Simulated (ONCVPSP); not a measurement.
**Before and after: ONCV potential for radium (Ra)**

Ra, optimised norm-conserving Vanderbilt (ONCV), made with ONCVPSP 4.0.1 (PBE, scalar-relativistic). Core [Xe] 4f14 5d10, reference 6s2 6p6 7s1.75 7p0.25. Waves: 6s+7s: rc 2.90 bohr, ncon 4, nbas 8, qcut 3.3 1/bohr, 3 projectors, debl 0.5 Ha; 6p+7p: rc 3.50 bohr, ncon 3, nbas 7, qcut 5 1/bohr, 2 projectors; d scattering state at 0.46 Ha: rc 3.00 bohr, ncon 4, nbas 8, qcut 3.4 1/bohr, 2 projectors, debl 2.2 Ha. Local part: polynomial inside 1.95 bohr (lpopt 5, dvloc0 4 Ha). Core correction: Teter function, fcfact 3.75, rcfact 1.25.

In the d channel the program set the typed energies aside and used 0.050, 2.250 Ha.

Change: core correction polynomial model core, fcfact 0.45.

Cutoffs: the cutoffs (Ha) at which the residual kinetic energy of the hardest occupied pseudo-wave falls to 1 and 0.1 mHa per electron; they do not see the model core or the augmentation charge, which bear on the density cutoff. Errors are all-electron minus pseudo energies relative to the spin-unpolarised reference configuration.

Question: What does the change do?

Answer: The potential gets neither clearly harder nor softer (3.8 Ha and 6.8 Ha → 3.8 Ha and 6.8 Ha); of the 4 tests that both files solve, the error grows in 2 and shrinks in 0 by more than 15 % and 0.3 meV (median size 1.6 → 2.6 meV); neither file shows a bound ghost. A model core, the more so a compact one, raises the density cutoff, which this test does not measure.

```tsv
quantity	base	changed
cutoff, loose	3.8 Ha	3.8 Ha
cutoff, tight	6.8 Ha	6.8 Ha
bound ghosts	none	none
GHOST(+) flags under 300 eV	s at 105.0 eV	s at 105.0 eV
error for 6s2 6p6 7s2 7p0, meV [ΔE -0.57 eV]	-0.1	-0.1
error for 6s2 6p6 7s1 7p0, meV [ΔE 4.87 eV]	-1.1	-1.2
error for 6s2 6p6 7s0 7p0, meV [ΔE 15.02 eV]	-3.8	-6.4
error for 6s2 6p6 7s0 7p1, meV [ΔE 7.93 eV]	-2.2	-3.9
s: phases at 2.95 bohr within 0.05 rad from the reference energy up to (Ha; the scan ends near 5)	3.0	3.0
p: phases at 3.55 bohr within 0.05 rad from the reference energy up to (Ha; the scan ends near 5)	2.4	2.4
d: phases at 3.04 bohr within 0.05 rad from the reference energy up to (Ha; the scan ends near 5)	n/a	n/a
rms error of d²Exc/dni dnj with the model core, mHa	0.51	1.49
```

Cost: two timed runs behind this needed 8.8 s of wall time each, on one thread (processor not recorded).
